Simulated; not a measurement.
The structure below was handed to an optimiser as a first guess. Hf(OH)4, start shape: trigonal monopyramidal.

```xyz
9

Hf     0.0977     0.0000    -0.5108
O      0.0977     0.0000     2.0223
H     -0.7814     0.0000     2.4322
O      2.6308     0.0000    -0.5108
H      3.0407     0.0000     0.3683
O     -1.1689     2.1937    -0.5108
H     -1.3738     2.5487    -1.3899
O     -1.1689    -2.1937    -0.5108
H     -1.3738    -2.5487    -1.3899
```
Charge 0, spin multiplicity 1.

Q: What does the optimisation end at, by B3LYP (VWN5)/def2-TZVP with def2 ECPs, restricted as run?

A: After 12 energy evaluations the energy has fallen by 8.63 eV and the intended bonds are there, in a shape that is tetrahedral. The end point (Cs): first-order saddle, 81i cm⁻¹. The lowest imaginary mode moves mainly H7, H9, H3. The symmetry of the start probably held the run here.
Pushed off the saddle, the structure relaxes by a further 0.001 eV and now the bonds are those of the previous point, in a shape that is tetrahedral (now against before: another conformation, H–O–Hf–O torsions 22/25/26/94/95° against 0/24/60/96°). The end point (C1): minimum.

Final geometry:
```xyz
9

Hf    -0.0013     0.0037    -0.0003
O     -0.2821     0.0366     1.9253
H     -0.6969    -0.1640     2.7603
O      1.9088     0.0407    -0.3727
H      2.8406    -0.0692    -0.2016
O     -0.8454     1.5562    -0.8160
H     -0.9104     2.4322    -1.1874
O     -0.7851    -1.6178    -0.7379
H     -1.2280    -2.1780    -1.3699
```

Spin–orbit coupling is left out, which matters for heavy atoms. Bonds are judged by distance (1.2 times the sum of covalent radii, 1.32 for bridging hydrogen, 1.5 where pieces are held stiffly; atoms across a flat four-ring of two O, N, S or halogen bridges, and doubly bridged s-block atoms, are not joined).
